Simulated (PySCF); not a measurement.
B(Cl)(OH)2(NH3) (BClH₅NO₂), SMILES N.OB(O)Cl (of its parts, which are bonded in the computed structure), neutral, multiplicity 1.

Geometry: B3LYP-D3(BJ)/def2-SVP. The structure was generated by enumeration; whether it is a known compound was not checked. One conformer was computed; it need not be the lowest.

Method: PySCF with B3LYP-D3(BJ)/def2-SVP.

Frequencies are harmonic and unscaled.

Computed harmonic wavenumbers and intensities:
```csv
mode,ν (cm⁻¹),IR (km/mol),Raman (Å⁴/amu),depolarisation,moving atoms (share of kinetic energy)
1,120,0.4,0.1,0.74,H 98 %
2,212,6.4,1.2,0.53,"H 37 %, O 26 %, N 21 %, Cl 14 %"
3,259,41.6,0.7,0.75,"O 50 %, H 32 %, N 11 %"
4,287,48.2,1.8,0.75,"H 63 %, O 13 %, Cl 11 %, N 10 %"
5,327,81.7,0.9,0.56,"H 57 %, O 22 %, Cl 10 %"
6,356,4.3,1.9,0.48,"O 41 %, H 22 %, Cl 22 %"
7,371,37.2,1.8,0.55,"O 31 %, H 30 %, Cl 24 %, N 11 %"
8,457,3.9,2.8,0.61,"H 37 %, N 30 %, O 24 %"
9,543,77.5,4.7,0.14,"O 32 %, B 28 %, H 23 %, Cl 9 %"
10,638,135.0,2.8,0.46,"B 55 %, H 24 %, N 13 %"
11,823,6.4,1.3,0.68,"H 65 %, N 20 %, O 14 %"
12,845,50.7,1.1,0.72,"H 56 %, O 22 %, N 15 %"
13,958,192.7,2.1,0.59,"H 50 %, O 33 %, B 16 %"
14,1075,252.8,0.8,0.71,"H 64 %, B 20 %, O 15 %"
15,1144,305.2,0.9,0.73,"B 42 %, H 41 %, O 16 %"
16,1284,202.9,3.0,0.28,"H 82 %, N 18 %"
17,1308,297.4,0.6,0.61,"B 71 %, O 19 %, H 8 %"
18,1591,24.7,5.8,0.71,H 95 %
19,1605,19.1,6.4,0.74,H 95 %
20,3447,13.8,114.7,0.02,H 98 %
21,3570,45.9,63.7,0.74,"H 92 %, N 8 %"
22,3586,51.2,38.2,0.75,"H 92 %, N 8 %"
23,3880,65.9,85.4,0.27,H 94 %
24,3881,55.0,60.4,0.24,H 94 %
```
